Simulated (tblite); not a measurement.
Parent: `[CH:1]#[C:2][Si@H:3]([F:4])[C:5]#[C:6][CH3:7]`, C5H5FSi.

Computed geometry: GFN2-xTB, gas phase. One conformer each, not checked by frequencies here.

```json
{"coordinate of the parent": "C1≡C2", "value": "1.201 Å"}
{"coordinate of the parent": "C2–Si3", "value": "1.848 Å"}
{"coordinate of the parent": "Si3–F4", "value": "1.616 Å"}
{"coordinate of the parent": "Si3–C5", "value": "1.840 Å"}
{"coordinate of the parent": "C5≡C6", "value": "1.205 Å"}
{"coordinate of the parent": "C6–C7", "value": "1.444 Å"}
{"coordinate of the parent": "C1–C2–Si3", "value": "179.4°"}
{"coordinate of the parent": "C2–Si3–F4", "value": "107.1°"}
{"coordinate of the parent": "C2–Si3–C5", "value": "109.1°"}
{"coordinate of the parent": "F4–Si3–C5", "value": "107.9°"}
{"coordinate of the parent": "Si3–C5–C6", "value": "179.2°"}
{"coordinate of the parent": "C5–C6–C7", "value": "179.7°"}
```

**Question.** How does the shared frame change in `[CH:1]#[C:2][Si@:3]([F:4])([Cl:5])[C:6]#[C:7][CH3:8]`, C5H4ClFSi? Atoms pair as C1 = C1, C2 = C2, Si3 = Si3, F4 = F4, C5 = C6, C6 = C7, C7 = C8 (parent first).

**Answer.** 
| parent | relative | value in the relative | change |
| --- | --- | --- | --- |
| C1≡C2 | C1≡C2 | 1.201 Å | 0.000 |
| C2–Si3 | C2–Si3 | 1.846 Å | -0.002 |
| Si3–F4 | Si3–F4 | 1.614 Å | -0.002 |
| Si3–C5 | Si3–C6 | 1.837 Å | -0.003 |
| C5≡C6 | C6≡C7 | 1.205 Å | 0.000 |
| C6–C7 | C7–C8 | 1.442 Å | -0.002 |
| C1–C2–Si3 | C1–C2–Si3 | 179.1° | -0.3 |
| C2–Si3–F4 | C2–Si3–F4 | 106.9° | -0.2 |
| C2–Si3–C5 | C2–Si3–C6 | 111.2° | +2.1 |
| F4–Si3–C5 | F4–Si3–C6 | 107.9° | 0.0 |
| Si3–C5–C6 | Si3–C6–C7 | 179.2° | 0.0 |
| C5–C6–C7 | C6–C7–C8 | 179.6° | -0.1 |

No shared bond changes by more than 0.004 Å. Bonds of the relative outside the shared frame: Si3–Cl5 2.015 Å. Point group C1 → C1.

**Question.** How does the shared frame change in `[CH:1]#[C:2][Si@:3]([F:4])([C:5]#[C:6][CH3:7])[S:8][CH3:9]` with C2–Si3–S8–C9 64°, C6H7FSSi? Atoms pair as C1 = C1, C2 = C2, Si3 = Si3, F4 = F4, C5 = C5, C6 = C6, C7 = C7 (parent first).

**Answer.** 
```json
{"parent": "C1≡C2", "relative": "C1≡C2", "value in the relative": "1.202 Å", "change": "+0.001"}
{"parent": "C2–Si3", "relative": "C2–Si3", "value in the relative": "1.847 Å", "change": "-0.001"}
{"parent": "Si3–F4", "relative": "Si3–F4", "value in the relative": "1.607 Å", "change": "-0.009"}
{"parent": "Si3–C5", "relative": "Si3–C5", "value in the relative": "1.838 Å", "change": "-0.002"}
{"parent": "C5≡C6", "relative": "C5≡C6", "value in the relative": "1.206 Å", "change": "+0.001"}
{"parent": "C6–C7", "relative": "C6–C7", "value in the relative": "1.442 Å", "change": "-0.002"}
{"parent": "C1–C2–Si3", "relative": "C1–C2–Si3", "value in the relative": "176.2°", "change": "-3.2"}
{"parent": "C2–Si3–F4", "relative": "C2–Si3–F4", "value in the relative": "108.5°", "change": "+1.4"}
{"parent": "C2–Si3–C5", "relative": "C2–Si3–C5", "value in the relative": "111.5°", "change": "+2.4"}
{"parent": "F4–Si3–C5", "relative": "F4–Si3–C5", "value in the relative": "109.8°", "change": "+1.9"}
{"parent": "Si3–C5–C6", "relative": "Si3–C5–C6", "value in the relative": "175.4°", "change": "-3.8"}
{"parent": "C5–C6–C7", "relative": "C5–C6–C7", "value in the relative": "178.7°", "change": "-1.0"}
```

Of the parent's bonds, Si3–F4 changes most (-0.009 Å). Bonds of the relative outside the shared frame: Si3–S8 2.152, S8–C9 1.821 Å. Point group C1 → C1.

**Question.** How does the shared frame change in `[CH:1]#[C:2][Si:3]([F:4])([F:5])[C:6]#[C:7][CH3:8]`, C5H4F2Si? Atoms pair as C1 = C1, C2 = C2, Si3 = Si3, F4 = F4, C5 = C6, C6 = C7, C7 = C8 (parent first).

**Answer.** 
```tsv
parent	relative	value in the relative	change
C1≡C2	C1≡C2	1.201 Å	0.000
C2–Si3	C2–Si3	1.841 Å	-0.007
Si3–F4	Si3–F4	1.601 Å	-0.015
Si3–C5	Si3–C6	1.831 Å	-0.009
C5≡C6	C6≡C7	1.205 Å	0.000
C6–C7	C7–C8	1.441 Å	-0.003
C1–C2–Si3	C1–C2–Si3	179.2°	-0.2
C2–Si3–F4	C2–Si3–F4	109.7°	+2.6
C2–Si3–C5	C2–Si3–C6	113.6°	+4.5
F4–Si3–C5	F4–Si3–C6	110.6°	+2.7
Si3–C5–C6	Si3–C6–C7	179.3°	+0.1
C5–C6–C7	C6–C7–C8	179.6°	-0.1
```

Of the parent's bonds, Si3–F4 changes most (-0.015 Å). Bonds of the relative outside the shared frame: Si3–F5 1.601 Å.

Time and hardware: 4 timed runs behind this (GFN2-xTB geometry optimisation; inputs of 12 to 16 atoms) took 0.27 to 1.8 s of wall time each, on one thread of Arm Neoverse N1. The hosts were shared with other jobs.
